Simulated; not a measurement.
Reaction (formal exchange of groups at a C–Si bond): `C#C[SiH2]C#C` + `NC[SiH3]` → `C#C[SiH2]CN` + `C#C[SiH3]`

Gas-phase electronic energies from the program, PBE0-D4/def2-TZVP geometries. CCSD(T)/CBS adds triple-zeta CCSD(T) − MP2 to the extrapolated MP2 energy (def2 sets, frozen cores). Functionals use def2-TZVPP. Each species was taken in one conformer, which may not be the lowest.

`C#C[SiH2]C#C`:

Cartesian coordinates in Å:
```
C 0.084 0.124 2.600
C -0.260 -0.100 1.467
Si -0.799 -0.450 -0.238
C 0.431 0.196 -1.416
C 1.236 0.620 -2.207
H 0.391 0.323 3.601
H -0.928 -1.914 -0.419
H -2.103 0.207 -0.484
H 1.949 0.995 -2.905
```

`NC[SiH3]`:

Cartesian coordinates in Å:
```
N 0.275 1.484 -0.120
C 0.424 0.102 -0.563
Si -0.389 -1.065 0.673
H -0.702 1.748 -0.083
H 0.733 2.125 -0.755
H 1.490 -0.148 -0.586
H 0.037 -0.107 -1.573
H -1.811 -0.665 0.868
H 0.302 -1.015 1.987
H -0.358 -2.459 0.153
```

`C#C[SiH2]CN`:

Cartesian coordinates in Å:
```
C 0.642 2.658 0.123
C 0.360 1.623 -0.429
Si -0.068 0.021 -1.206
C 0.038 -1.314 0.111
N -0.812 -0.966 1.240
H 0.890 3.579 0.600
H -1.436 0.124 -1.768
H 0.904 -0.248 -2.299
H -0.330 -2.240 -0.345
H 1.098 -1.488 0.358
H -0.527 -0.083 1.645
H -0.759 -1.665 1.970
```

`C#C[SiH3]`:

Cartesian coordinates in Å:
```
C 0.477 -1.878 0.303
C 0.184 -0.723 0.117
Si -0.260 1.023 -0.165
H 0.736 -2.899 0.468
H -0.205 1.757 1.123
H 0.700 1.624 -1.122
H -1.632 1.096 -0.723
```

| level | ΔE (eV) |
| --- | --- |
| PBE-D4 | -0.08 |
| ωB97X-V | -0.08 |
| HF/def2-TZVPP | -0.06 |
| HF/def2-QZVPP | -0.05 |

**Question.** What does CCSD(T)/CBS give? (Best estimate.)

**Answer.** The program gave: -0.07 eV. The listed levels differ from it by -0.01, -0.01, 0.01, 0.02 eV.

Largest T1 diagnostic among the species: 0.013.

CCSD(T)/CBS has its own doubt, a few kJ/mol and more with outer-core shells, so smaller differences from it don't rank the levels.

Wall-clock times of runs on species here (7 to 12 atoms): PBE-D4/def2-TZVPP single point (4 runs), 0.85 to 4.9 s each on 2 to 4 threads; wB97X-V/def2-TZVPP single point (4 runs), 2.5 to 15 s each on 2 to 4 threads; PBE0-D4/def2-TZVP relaxation (4 runs), 4.9 to 41 s each on 2 to 4 threads; PBE0-D4/def2-TZVP vibrational analysis (3 runs), 29 s to 4.6 min each on 2 threads. They ran on Arm Neoverse V2 or Intel Xeon 6975P-C (where recorded). Some hosts were shared with other jobs. The program was a development build.
